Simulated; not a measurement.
Program: an electronic-structure code.

Input:

```yaml
crystal:
  periodic: [false, false, false]
  atoms:
    - { symbol: Al, position_ang: [0.009812, 0.000108, -0.010741] }
    - { symbol: F, position_ang: [0.011449, 0.377531, 1.638939] }
    - { symbol: Cl, position_ang: [1.835432, 0.182786, -1.050648] }
    - { symbol: Cl, position_ang: [-1.835647, 0.095522, -1.027045] }
    - { symbol: Br, position_ang: [0.079197, -2.652945, 0.976902] }
    - { symbol: H, position_ang: [0.065456, -1.760401, 2.121494] }
basis:
  gaussian: { orbitals: def2-SVP }
hamiltonian:
  xc: blyp
neb:
  order_check: false
  images: 9
  f_tol: 0.2
  max_iterations: 8
  final_atoms:
    - { symbol: Al, position_ang: [0.009812, 0.000108, -0.010741] }
    - { symbol: F, position_ang: [0.011449, 0.377531, 1.638939] }
    - { symbol: Cl, position_ang: [1.835432, 0.182786, -1.050648] }
    - { symbol: Cl, position_ang: [-1.835647, 0.095522, -1.027045] }
    - { symbol: Br, position_ang: [0.079197, -2.652945, 0.976902] }
    - { symbol: H, position_ang: [0.065456, -1.760401, 2.121494] }
  initial_path: idpp
```

Run as:

```bash
$ dft run input.yaml --threads 2 --pin off --max-ram 3072MiB --backend cpu --events-out ev --progress --plain --runs-dir out
```

Task: Does this input run?

Result: The input was rejected before any iteration.

```
Error: invalid value for `neb.final_atoms`: is identical to crystal.atoms — the two endpoints must differ for a path to exist
```

The BLYP/def2-SVP path search behind this (6 atoms in its input) lasted 0.03 s of wall time on 2 threads of Arm Neoverse V1. The host was shared, so the time is rough. The program was a development build.
